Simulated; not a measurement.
A set of 12 reactions (ligand exchange), with CCSD(T)/CBS values in kJ/mol:

```json
{"reaction": "`CB(F)O[SiH3]` + HI → `CB(F)I` + `O[SiH3]`", "ΔE": "78.0"}
{"reaction": "`CCCO[SiH3]` + `[NH2][GaH][SiH3]` → `[SiH3][NH][GaH][SiH3]` + `CCCO`", "ΔE": "33.6"}
{"reaction": "`C=C[SiH](C)O[SiH3]` + H–F → `C=C[SiH](F)O[SiH3]` + CH₄", "ΔE": "-154.8"}
{"reaction": "`BC(=C)O[SiH2]F` + `CN[SiH2]Cl` → `CN([SiH2]F)[SiH2]Cl` + `BC(=C)O`", "ΔE": "24.4"}
{"reaction": "`O[C@@H](F)[Si@H](O)F` + `NBS` → `O[SiH](F)NBS` + `OCF`", "ΔE": "-96.1"}
{"reaction": "`N[SiH2]C[SeH]` + H₂S → `S[SiH2]C[SeH]` + NH₃", "ΔE": "-5.0"}
{"reaction": "`BN([SiH3])[SiH2]C` + `COB(O)S` → `COB(S)O[SiH3]` + `BN[SiH2]C`", "ΔE": "-43.3"}
{"reaction": "`[O]=[Mo]([OH])(=[S])[Cl]` + H–F → `[O]=[Mo]([OH])([F])=[S]` + HCl", "ΔE": "24.6"}
{"reaction": "`C[O][Hf]([NH2])([OH])[O][SiH3]` + `[NH2][Ge][OH]` → `[NH2][Ge][O][SiH3]` + `C[O][Hf]([NH2])([OH])[OH]`", "ΔE": "12.5"}
{"reaction": "`BB[O][AlH2]` + `[SiH3][AlH][SH]` → `[AlH2][S][AlH][SiH3]` + `BBO`", "ΔE": "7.7"}
{"reaction": "`[Cl][SnH2][Br]` + `O[SiH3]` → `[SiH3][O][SnH2][Cl]` + HBr", "ΔE": "60.9"}
{"reaction": "`[SiH3][S][AlH][SH]` + CH₃NH₂ → `C[NH][AlH][SH]` + `[SiH3]S`", "ΔE": "32.1"}
```

Calculated with an electronic-structure code (gas phase, PBE0-D4/def2-TZVP geometries, no zero-point term in ΔE). CCSD(T)/CBS adds triple-zeta CCSD(T) − MP2 to the extrapolated MP2 energy (def2 sets, frozen cores). This one scheme is used for every species. DFT in def2-TZVPP. Elements past krypton have def2 core potentials. For Br, Ga, Ge, Hf, I, Mo, Se, Sn outer-core shells are correlated without core-valence functions, which leaves a few kJ/mol of doubt a bond. Scalar relativity is left out up to krypton. One conformer a species, not always the lowest. Close contacts that the SMILES don't draw, and that count in the energies: H···Al 2.01 Å in `[AlH2][S][AlH][SiH3]`.

**Question.** Give the mean, mean absolute and largest difference (level minus CCSD(T)/CBS, kJ/mol) for: PBE-D4, PBE0-D4, ωB97X-V, B2PLYP, PBE, r2SCAN, PBE0, HF/def2-TZVPP, MP2/def2-TZVPP, CCSD/def2-TZVPP, CCSD(T)/def2-TZVPP, HF/def2-QZVPP, HF/CBS(def2), CCSD/CBS(def2). (An estimate is asked.)

**Answer.** The program gave:
```tsv
level	mean	mean absolute	largest
PBE-D4	-1.4	7.3	15.7
PBE0-D4	-0.5	5.3	-13.3
ωB97X-V	-0.9	4.3	-21.8
B2PLYP	0.0	5.8	16.0
PBE	-1.5	6.1	-19.5
r2SCAN	-1.7	4.2	-19.3
PBE0	-0.6	4.4	-12.6
HF/def2-TZVPP	1.4	15.7	38.2
MP2/def2-TZVPP	0.6	3.0	17.5
CCSD/def2-TZVPP	0.0	4.8	10.2
CCSD(T)/def2-TZVPP	-0.5	2.8	-5.8
HF/def2-QZVPP	1.2	16.3	40.0
HF/CBS(def2)	1.2	16.4	40.2
CCSD/CBS(def2)	0.5	2.6	6.9
```

The largest T1 diagnostic in the set is 0.025, for `[O]=[Mo]([OH])([F])=[S]` (customary mark 0.02).

CCSD(T)/CBS is a level of theory with its own doubt, and the functionals carry their triple-zeta basis error, so these figures describe this set and don't rank the functionals.

Wall times of runs on species here (2 to 16 atoms): PBE-D4/def2-TZVPP single point (46 runs), 0.2 to 13 s each on 2 to 4 threads, plus one NVIDIA H100 GPU for 7 of the runs; CCSD(T)/def2-QZVPP single point (10 runs), 0.75 to 25 s each on 2 threads, plus one NVIDIA H100 GPU for 3 of the runs; CCSD(T)/def2-TZVPP single point (46 runs), 0.25 s to 12 min each on 2 to 4 threads, plus one NVIDIA H100 GPU for 10 of the runs; PBE0-D4/def2-TZVP vibrational analysis (38 runs), 1.2 s to 7.6 min each on 2 to 4 threads, plus one NVIDIA H100 GPU for 5 of the runs. They ran on various AMD EPYC, Arm Neoverse and Intel Xeon processors (where recorded). Some hosts and some GPUs were shared, so the times are rough. The program was a development build.
